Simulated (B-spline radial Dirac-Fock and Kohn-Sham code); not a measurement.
# Total and shell-resolved photoionisation of Bh⁶⁺

System: Bh⁶⁺, configuration [Rn] 5f14 6d1 (predicted ground configuration).

Level of theory: Dirac-Hartree-Slater photoionisation with all multipoles and Dirac-Fock thresholds; a radial B-spline solver.

Computed thresholds (eV): K 168917.8, L1 33859.7, L2 32814.5, L3 24531.9, M1 9089.3, M2 8605.4, M3 6609.8, M4 5874.8, M5 5517.9, N1 2618.6, N2 2388.6, N3 1826.6, N4 1470.8, N5 1375.6, N6 906.6, N7 879.9, O1 712.4, O2 611.9, O3 460.1, O4 312.4, O5 290.1, O6 117.7, O7 113.7, P1 180.8, P2 144.4, P3 113.3, P4 73.93, P5 71.60.

```csv
photon energy (eV),total (b),K (%),L (%),M (%),N (%),O (%),P (%)
200,4.402e+06,–,–,–,–,90.8,9.2
227,1.730e+06,–,–,–,–,82.6,17.4
300,566000,–,–,–,–,69.5,30.5
754,970600,–,–,–,–,95.6,4.4
2700,724900,–,–,–,82.4,16.7,0.9
2840,647800,–,–,–,82.3,16.8,1.0
2880,627800,–,–,–,82.2,16.8,1.0
2984.4,579700,–,–,–,82.1,16.9,1.0
4000,295600,–,–,–,81.3,17.5,1.2
10500,106100,–,–,73.0,21.2,5.2,0.6
22162.9,16130,–,–,72.8,20.9,5.5,0.8
100000,1260,–,74.2,18.7,5.3,1.5,0.3
124000,719.2,–,74.3,18.6,5.3,1.5,0.3
150000,438.2,–,74.3,18.6,5.3,1.5,0.3
```
